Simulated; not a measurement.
Consider the substitution at a C–Ge bond: `C[CH2][GeH]([SiH3])[Cl]` + `OC(F)(F)F` → `CCOC(F)(F)F` + `[SiH3][GeH2][Cl]`.

Computed with an electronic-structure code on PBE0-D4/def2-TZVP structures; ΔE is electronic, products minus reactants. CBS: MP2 limit from def2 TZ/QZ plus the TZ coupled-cluster correction, frozen cores. Functionals use def2-TZVPP. B3LYP here is the variant with VWN-RPA as its local correlation; programs differ in this. For Ge outer-core shells are correlated without core-valence functions, which leaves a few kJ/mol of doubt a bond. Scalar relativity is left out up to krypton. One conformer a species, not always the lowest.

(1) Is it downhill or uphill in electronic energy at CCSD(T)/CBS, and by how much? (Best estimate.)

(2) What do these levels give: LDA (SPW92), PBE0-D4, B3LYP-D4, BHLYP-D4, CAM-B3LYP-D4, PBE-QIDH, revPBE, PBE0, CAM-B3LYP, MP2/def2-TZVPP, MP2/def2-QZVPP, HF/CBS(def2)? (Best estimate.)

Largest T1 diagnostic among the species: 0.011.

## Answers

(1) The calculation gave: Uphill: ΔE = +64.1 kJ/mol.

(2) Computed: LDA (SPW92) 54.1, PBE0-D4 62.1, B3LYP-D4 56.6, BHLYP-D4 55.1, CAM-B3LYP-D4 51.2, PBE-QIDH 63.5, revPBE 56.4, PBE0 57.3, CAM-B3LYP 45.8, MP2/def2-TZVPP 72.8, MP2/def2-QZVPP 73.0, HF/CBS(def2) 38.1 kJ/mol.

The D4 term adds +8.4 kJ/mol with B3LYP and +4.8 kJ/mol with PBE0; it sums over pairs of atoms, weighted by their polarisabilities, and B3LYP, whose exchange is more repulsive, gets the larger term. Leaving LDA and LC-ωPBE aside and taking each functional with its dispersion term where it has one, the values spread over 12.3 kJ/mol, from CAM-B3LYP-D4 to PBE-QIDH. At CCSD(T), def2-SVP lies −15.6 kJ/mol from the extrapolated value and def2-TZVPP −1.4 kJ/mol.

Wall-clock times of runs on species here (6 to 14 atoms): CCSD(T)/def2-SVP single point (4 runs), 2.1 to 7 s each on 2 threads, plus one NVIDIA H100 GPU for 2 of the runs; PBE0-D4/def2-TZVP vibrational analysis (3 runs), 60 s to 3.4 min each on 2 threads, plus one NVIDIA H100 GPU for one of the runs. The processor wasn't recorded. Some GPUs were shared with other jobs. The program was a development build.
